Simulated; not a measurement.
`C[N](C)[MgH]` + H₂S → `[MgH][SH]` + dimethylamine  (ligand exchange at a Mg–N bond)

Isolated molecules relaxed with PBE0-D4/def2-TZVP; ΔE leaves out vibrations. CCSD(T)/CBS adds triple-zeta CCSD(T) − MP2 to the extrapolated MP2 energy (def2 sets, frozen cores). This one scheme is used for every species. Functionals use def2-TZVPP. For Mg outer-core shells are correlated without core-valence functions, which leaves a few kJ/mol of doubt a bond.

```json
{"level": "revPBE-D4", "ΔE (kJ/mol)": "-84.7"}
{"level": "r2SCAN-D4", "ΔE (kJ/mol)": "-92.7"}
{"level": "r2SCAN", "ΔE (kJ/mol)": "-93.5"}
{"level": "LC-ωPBE", "ΔE (kJ/mol)": "-94.8"}
{"level": "RPA@PBE/def2-TZVPP", "ΔE (kJ/mol)": "-79.1"}
{"level": "MP2/def2-SVP", "ΔE (kJ/mol)": "-81.1"}
{"level": "CCSD(T)/def2-TZVPP", "ΔE (kJ/mol)": "-86.0"}
{"level": "MP2/CBS(def2)", "ΔE (kJ/mol)": "-86.3"}
```

Q: What does CCSD(T)/CBS give? (An estimate is asked.)

A: The calculation gave: -86.9 kJ/mol. The listed levels differ from it by 2.2, -5.8, -6.6, -7.9, 7.8, 5.8, 0.9, 0.6 kJ/mol.

Largest T1 diagnostic among the species: 0.010.

From r2SCAN to r2SCAN0 (25 % exact exchange), in def2-TZVPP and without D4, ΔE moves by −4.6 kJ/mol. At CCSD(T), def2-SVP lies +7.1 kJ/mol from the extrapolated value and def2-TZVPP +0.9 kJ/mol. Leaving LDA and LC-ωPBE aside and taking each functional with its dispersion term where it has one, the values, not all of them listed here, spread over 16.5 kJ/mol, from r2SCAN0-D4 to BLYP-D4. LDA lies +5.6 kJ/mol from PBE without D4.

CCSD(T)/CBS has its own doubt, a few kJ/mol and more with outer-core shells, so smaller differences from it don't rank the levels.

Wall-clock times of runs on species here (3 to 11 atoms): CCSD(T)/def2-SVP single point (4 runs), 0.15 to 2.8 s each; PBE-D4/def2-TZVPP single point (4 runs), 0.2 to 2.2 s each; r2SCAN-D4/def2-TZVPP single point (4 runs), 0.45 to 2.9 s each; PBE0-D4/def2-TZVP vibrational analysis (4 runs), 2.9 to 82 s each. They ran on 2 to 4 threads of Intel Xeon Platinum 8488C (where recorded). Some hosts were shared with other jobs. The program was a development build.
